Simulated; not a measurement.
Lv, configuration [Rn] 5f14 6d10 7s2 7p3 6f1 (a chosen configuration; the ground configuration is not known).

Method: scalar-relativistic Kohn-Sham, LDA (Slater exchange, Perdew-Wang correlation), spin-polarised, spherical densities, finite nucleus; open shells are filled with parallel spins first (spin-orbit coupling, left out, can overturn this in heavy ions); Fermi nuclear charge, rms radius 6.12 fm (estimated from 0.836 A^(1/3) + 0.57 fm); computed with a radial shooting solver on a logarithmic mesh with Libxc functionals.

Energy parts (eV):
total: -1404660.87
kinetic: 1922267.75
electron-nucleus: -3799694.11
Hartree: 491991.92
exchange-correlation: -19226.42

Orbitals (lengths in bohr, moments of r in powers of bohr; r(90%) holds 90 % of the orbital's charge):
1s up: occ. 1; eigenvalue (eV) -211848.1; r(90%) 0.0176; <1/r> 206.1; <r> 0.009139; <r^2> 0.0001235
1s down: occ. 1; eigenvalue (eV) -211848.0; r(90%) 0.0176; <1/r> 206.1; <r> 0.009139; <r^2> 0.0001235
2s up: occ. 1; eigenvalue (eV) -43936.62; r(90%) 0.0611; <1/r> 48.62; <r> 0.03844; <r^2> 0.001786
2s down: occ. 1; eigenvalue (eV) -43936.60; r(90%) 0.0611; <1/r> 48.62; <r> 0.03844; <r^2> 0.001786
2p up: occ. 3; eigenvalue (eV) -32116.00; r(90%) 0.0654; <1/r> 32.96; <r> 0.03967; <r^2> 0.001944
2p down: occ. 3; eigenvalue (eV) -32115.98; r(90%) 0.0654; <1/r> 32.96; <r> 0.03967; <r^2> 0.001944
3s up: occ. 1; eigenvalue (eV) -11891.95; r(90%) 0.149; <1/r> 17.11; <r> 0.1009; <r^2> 0.01173
3s down: occ. 1; eigenvalue (eV) -11891.93; r(90%) 0.149; <1/r> 17.11; <r> 0.1009; <r^2> 0.01173
3p up: occ. 3; eigenvalue (eV) -8755.336; r(90%) 0.168; <1/r> 12.92; <r> 0.1118; <r^2> 0.01457
3p down: occ. 3; eigenvalue (eV) -8755.316; r(90%) 0.168; <1/r> 12.92; <r> 0.1118; <r^2> 0.01457
3d up: occ. 5; eigenvalue (eV) -6991.872; r(90%) 0.160; <1/r> 11.53; <r> 0.1037; <r^2> 0.01255
3d down: occ. 5; eigenvalue (eV) -6991.855; r(90%) 0.160; <1/r> 11.53; <r> 0.1037; <r^2> 0.01255
4s up: occ. 1; eigenvalue (eV) -3470.599; r(90%) 0.308; <1/r> 7.453; <r> 0.2151; <r^2> 0.05231
4s down: occ. 1; eigenvalue (eV) -3470.574; r(90%) 0.308; <1/r> 7.453; <r> 0.2151; <r^2> 0.05231
4p up: occ. 3; eigenvalue (eV) -2457.395; r(90%) 0.353; <1/r> 5.900; <r> 0.2448; <r^2> 0.06807
4p down: occ. 3; eigenvalue (eV) -2457.369; r(90%) 0.353; <1/r> 5.900; <r> 0.2448; <r^2> 0.06807
4d up: occ. 5; eigenvalue (eV) -1788.137; r(90%) 0.372; <1/r> 5.253; <r> 0.2532; <r^2> 0.07359
4d down: occ. 5; eigenvalue (eV) -1788.110; r(90%) 0.372; <1/r> 5.253; <r> 0.2532; <r^2> 0.07359
4f up: occ. 7; eigenvalue (eV) -1185.443; r(90%) 0.363; <1/r> 4.881; <r> 0.2393; <r^2> 0.06586
4f down: occ. 7; eigenvalue (eV) -1185.417; r(90%) 0.363; <1/r> 4.881; <r> 0.2393; <r^2> 0.06586
5s up: occ. 1; eigenvalue (eV) -944.9260; r(90%) 0.592; <1/r> 3.551; <r> 0.4214; <r^2> 0.1986
5s down: occ. 1; eigenvalue (eV) -944.8818; r(90%) 0.592; <1/r> 3.551; <r> 0.4214; <r^2> 0.1986
5p up: occ. 3; eigenvalue (eV) -603.3319; r(90%) 0.696; <1/r> 2.847; <r> 0.4927; <r^2> 0.2724
5p down: occ. 3; eigenvalue (eV) -603.2858; r(90%) 0.696; <1/r> 2.847; <r> 0.4927; <r^2> 0.2724
5d up: occ. 5; eigenvalue (eV) -355.8131; r(90%) 0.794; <1/r> 2.436; <r> 0.5531; <r^2> 0.3461
5d down: occ. 5; eigenvalue (eV) -355.7566; r(90%) 0.794; <1/r> 2.436; <r> 0.5531; <r^2> 0.3460
5f up: occ. 7; eigenvalue (eV) -132.0207; r(90%) 0.955; <1/r> 2.020; <r> 0.6401; <r^2> 0.4733
5f down: occ. 7; eigenvalue (eV) -131.9476; r(90%) 0.955; <1/r> 2.021; <r> 0.6401; <r^2> 0.4732
6s up: occ. 1; eigenvalue (eV) -197.5546; r(90%) 1.18; <1/r> 1.651; <r> 0.8408; <r^2> 0.7864
6s down: occ. 1; eigenvalue (eV) -197.4428; r(90%) 1.18; <1/r> 1.651; <r> 0.8408; <r^2> 0.7863
6p up: occ. 3; eigenvalue (eV) -100.7569; r(90%) 1.49; <1/r> 1.265; <r> 1.050; <r^2> 1.230
6p down: occ. 3; eigenvalue (eV) -100.6220; r(90%) 1.48; <1/r> 1.266; <r> 1.049; <r^2> 1.228
6d up: occ. 5; eigenvalue (eV) -32.7516; r(90%) 2.07; <1/r> 0.9215; <r> 1.407; <r^2> 2.253
6d down: occ. 5; eigenvalue (eV) -32.3327; r(90%) 2.04; <1/r> 0.9289; <r> 1.395; <r^2> 2.209
6f up: occ. 1; eigenvalue (eV) -0.4553; r(90%) 23.1; <1/r> 0.06876; <r> 16.41; <r^2> 296.3
6f down: occ. 0; eigenvalue (eV) -0.3207; r(90%) 25.2; <1/r> 0.06250; <r> 17.87; <r^2> 350.8
7s up: occ. 1; eigenvalue (eV) -28.0167; r(90%) 2.78; <1/r> 0.6621; <r> 1.945; <r^2> 4.228
7s down: occ. 1; eigenvalue (eV) -26.9017; r(90%) 2.75; <1/r> 0.6719; <r> 1.922; <r^2> 4.131
7p up: occ. 3; eigenvalue (eV) -11.0702; r(90%) 4.09; <1/r> 0.4441; <r> 2.811; <r^2> 8.890
7p down: occ. 0; eigenvalue (eV) -9.4503; r(90%) 4.18; <1/r> 0.4426; <r> 2.841; <r^2> 9.155
7d up: occ. 0; eigenvalue (eV) -1.9949; r(90%) 8.83; <1/r> 0.2264; <r> 5.597; <r^2> 37.28
7d down: occ. 0; eigenvalue (eV) -1.3293; r(90%) 11.5; <1/r> 0.1801; <r> 7.096; <r^2> 61.01
7f up: occ. 0; eigenvalue (eV) -0.0123; r(90%) 43.2; <1/r> 0.04749; <r> 28.75; <r^2> 984.1

The highest occupied level is 6f up at -0.455 eV. The configuration is held as typed, so some empty levels lie below it. Summed over all electrons, <r^2> = 377.2 bohr^2, which gives a Langevin (diamagnetic) susceptibility term of -299 x 10^-6 cm^3/mol. The electron density at the nucleus is 5.886e+07 e/bohr^3 (large components only).

Timing: the calculation behind this took 0.41 s on one thread (processor not recorded).
